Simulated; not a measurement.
All-electron atom: Ra7+ in [Hg] 6p1 (the NIST ground configuration).

All-electron calculation, scalar-relativistic Kohn-Sham, PBE, spin-polarised, spherical densities, finite nucleus; open shells are filled with parallel spins first (spin-orbit coupling, left out, can overturn this in heavy ions); Fermi nuclear charge, rms radius 5.7211 fm. Program: a radial shooting solver on a logarithmic mesh with Libxc functionals.

Energy parts (eV):
total: -678981.37
kinetic: 784145.59
electron-nucleus: -1700400.88
Hartree: 249070.50
exchange-correlation: -11796.58

Orbitals (lengths in bohr, moments of r in powers of bohr; r(max) is where P^2 peaks):
orbital,occ.,eigenvalue (eV),r(max),<r^2>,<r>
1s up,1,-104202.8,0.008785,0.0002963,0.01457
1s down,1,-104202.8,0.008785,0.0002963,0.01457
2s up,1,-19219.28,0.05166,0.004453,0.06121
2s down,1,-19219.27,0.05166,0.004453,0.06121
2p up,3,-16215.96,0.04364,0.003896,0.05640
2p down,3,-16215.92,0.04364,0.003896,0.05640
3s up,1,-4828.975,0.1459,0.02853,0.1579
3s down,1,-4828.948,0.1459,0.02853,0.1579
3p up,3,-3984.721,0.1476,0.03012,0.1611
3p down,3,-3984.691,0.1476,0.03012,0.1611
3d up,5,-3199.498,0.1204,0.02501,0.1463
3d down,5,-3199.470,0.1204,0.02501,0.1463
4s up,1,-1245.906,0.3259,0.1334,0.3439
4s down,1,-1245.861,0.3259,0.1334,0.3439
4p up,3,-969.4659,0.3463,0.1543,0.3686
4p down,3,-969.4191,0.3463,0.1542,0.3686
4d up,5,-673.5083,0.3502,0.1699,0.3841
4d down,5,-673.4562,0.3502,0.1698,0.3841
4f up,7,-353.6577,0.3079,0.1768,0.3873
4f down,7,-353.6015,0.3079,0.1768,0.3873
5s up,1,-322.3274,0.6883,0.5964,0.7305
5s down,1,-322.1999,0.6883,0.5962,0.7305
5p up,3,-239.4825,0.7642,0.7588,0.8225
5p down,3,-239.3417,0.7642,0.7578,0.8220
5d up,5,-148.2486,0.8773,1.089,0.9800
5d down,5,-147.9792,0.8769,1.083,0.9775
6s up,1,-108.2238,1.465,2.672,1.552
6s down,1,-107.1353,1.460,2.662,1.549
6p up,1,-85.6470,1.693,3.580,1.796
6p down,0,-84.4485,1.690,3.584,1.797

The highest occupied level is 6p up at -85.647 eV. The spin density at the nucleus is -11.61 e/bohr^3 (1s -1.26, 2s 0.42, 3s 0.45, 4s 0.23, 5s 0.31, 6s -11.76). For comparison, the ionisation energy in NIST's Atomic Spectra Database is 97 eV (theoretical). In exact Kohn-Sham theory the highest level is minus the ionisation energy, but local and semilocal functionals leave it too shallow, through self-interaction and a potential that decays too fast; potentials with the right tail come closer. The electron density at the nucleus is 4.848e+06 e/bohr^3 (large components only). The density falls to 0.001 e/bohr^3 at r = 3.02 bohr.

Run time: the calculation behind this took 0.31 s of wall time on one thread (processor not recorded).
